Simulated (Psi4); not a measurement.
Approach curve of the dimer ClF ··· H2Se (SMILES FCl and [SeH2]), singlet. Monomers: optimised at B3LYP-D3(BJ) (def2-TZVP), held rigid. Orientation: a random orientation, not optimised. Only R, the distance of the centres of mass, is varied, so the lowest point isn't the relaxed dimer.

Geometry at R = 4.26 Å (first 2 atoms: monomer A):
```
5

F      0.8205     0.0000     0.0000
Cl    -0.8205     0.0000     0.0000
Se    -2.3640    -2.8138     2.3616
H     -3.1681    -2.1459     3.3957
H     -3.1216    -4.0625     2.5320
```

- SAPT0/jun-cc-pVDZ, frozen core (Psi4)
- wB97M-V/def2-TZVP, counterpoise-corrected (Psi4)

Interaction energies in kJ/mol:

```tsv
R / Å	SAPT0/jun-cc-pVDZ
3.67	5.30
3.89	1.22
4.05	-0.18
4.26	-0.99
4.45	-1.20
4.62	-1.21
4.96	-1.03
5.24	-0.85
5.79	-0.55
6.46	-0.34
7.48	-0.18
8.74	-0.10
```

Task: Predict the corresponding wB97M-V/def2-TZVP column.

Result: 3.67: 1.12; 3.89: -1.62; 4.05: -2.33; 4.26: -2.48; 4.45: -2.27; 4.62: -1.99; 4.96: -1.44; 5.24: -1.08; 5.79: -0.62; 6.46: -0.33; 7.48: -0.15; 8.74: -0.07 (kJ/mol).
